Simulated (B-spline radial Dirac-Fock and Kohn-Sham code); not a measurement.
**Radiative decay of the M3 hole in Cm**

System: the free curium atom, [Rn] 5f9 6d1 (an excited configuration).

Input file task.json (cfg lists n, l and occupation; rrms is the nuclear radius in fm):

```json
{"items": [{
  "Z": 96,
  "q": 0,
  "cfg": [[1, 0, 2], [2, 0, 2], [2, 1, 6], [3, 0, 2], [3, 1, 6], [3, 2, 10], [4, 0, 2], [4, 1, 6], [4, 2, 10], [4, 3, 14], [5, 0, 2], [5, 1, 6], [5, 2, 10], [5, 3, 9], [6, 0, 2], [6, 1, 6], [6, 2, 1]],
  "A": 247,
  "rrms": 5.8153,
  "do": ["binding", "quiet", "decay"],
  "holes": ["K", "L1", "L2", "L3", "M1", "M2", "M3", "M4", "M5", "N1", "N2", "N3", "N4", "N5", "N6", "N7"]
}]}
```

Command: `python xray_run.py task.json out`

Method: independent-particle rates on relativistic LDA orbitals of the hole state (multipoles up to L = 3, Coulomb Auger matrix elements, transition energies from Dirac-Fock). Computed with a radial B-spline solver.

| line | multipole | energy (eV) | width (meV) | share (%) |
| --- | --- | --- | --- | --- |
| M3-M4 | E1 | 619.7 | 0.176 | 0.0972 |
| M3-M5 | E1 | 834.7 | 4.15 | 2.29 |
| M3-N1 | E1 | 3155.3 | 28.2 | 15.6 |
| M3-N2 | E2 | 3337.9 | 0.101 | 0.0560 |
| M3-N3 | E2 | 3633.3 | 0.0859 | 0.0475 |
| M3-N4 | E1 | 3922.4 | 13.2 | 7.31 |
| M3-N5 | E1 | 3975.9 | 98.2 | 54.3 |
| M3-N6 | E2 | 4358.4 | 0.263 | 0.145 |
| M3-N7 | E2 | 4372.3 | 1.57 | 0.866 |
| M3-O1 | E1 | 4457.1 | 7.39 | 4.09 |
| M3-O4 | E1 | 4715.9 | 3.01 | 1.66 |
| M3-O5 | E1 | 4726.8 | 22.8 | 12.6 |
| M3-P1 | E1 | 4787.9 | 1.44 | 0.798 |
| M3-P5 | E1 | 4841.0 | 0.102 | 0.0566 |
| M3-O7 | E2 | 4843.2 | 0.0751 | 0.0415 |

The listed lines hold 100.0 % of the radiative rate. The radiative width is 0.181 eV in the length form and 0.180 eV in the velocity form; the two differ because the transition energies are not eigenvalue differences of the potential that gave the orbitals.
